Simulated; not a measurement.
Sr I, 38 electrons, occupied as [Kr] 5s2 (the NIST ground configuration). Method: non-relativistic Kohn-Sham, exchange-only PBE, spin-polarised, spherical densities, point nucleus; relativity is left out, which matters for an element this heavy; computed with a radial shooting solver on a logarithmic mesh with Libxc functionals.

Normalised radial functions P(r) = r R(r), r in bohr:

| r | 4p | 5s |
|---|---|---|
| 0.003214 | 0.0020 | 0.0181 |
| 0.00432 | 0.0036 | 0.0232 |
| 0.005809 | 0.0063 | 0.0294 |
| 0.00781 | 0.0109 | 0.0365 |
| 0.0105 | 0.0187 | 0.0438 |
| 0.01412 | 0.0315 | 0.0502 |
| 0.01898 | 0.0519 | 0.0536 |
| 0.02552 | 0.0827 | 0.0511 |
| 0.03458 | 0.1275 | 0.0384 |
| 0.0465 | 0.1825 | 0.0130 |
| 0.06251 | 0.2391 | -0.0246 |
| 0.08405 | 0.2744 | -0.0655 |
| 0.113 | 0.2510 | -0.0904 |
| 0.1519 | 0.1313 | -0.0741 |
| 0.2043 | -0.0868 | -0.0048 |
| 0.2746 | -0.3279 | 0.0905 |
| 0.3692 | -0.4407 | 0.1425 |
| 0.4964 | -0.2879 | 0.0858 |
| 0.6674 | 0.1205 | -0.0687 |
| 0.8973 | 0.5916 | -0.2138 |
| 1.206 | 0.8703 | -0.2179 |
| 1.622 | 0.8228 | -0.0347 |
| 2.181 | 0.5472 | 0.2438 |
| 2.932 | 0.2583 | 0.4635 |
| 3.942 | 0.0829 | 0.5218 |
| 5.3 | 0.0164 | 0.4155 |
| 7.125 | 0.0018 | 0.2404 |
| 9.579 | 0.0001 | 0.0980 |
| 12.88 | 0.0000 | 0.0246 |

4p: eigenvalue -21.907 eV, 2 radial nodes at r = 0.184, 0.619 bohr, <r> = 1.58 bohr, 90 % of the charge inside 2.37 bohr. 5s: eigenvalue -2.892 eV, 4 radial nodes at r = 0.0520, 0.207, 0.593, 1.69 bohr, <r> = 4.51 bohr, 90 % of the charge inside 6.80 bohr.

Timing: the calculation behind this took 0.28 s of wall time on one thread (processor not recorded).
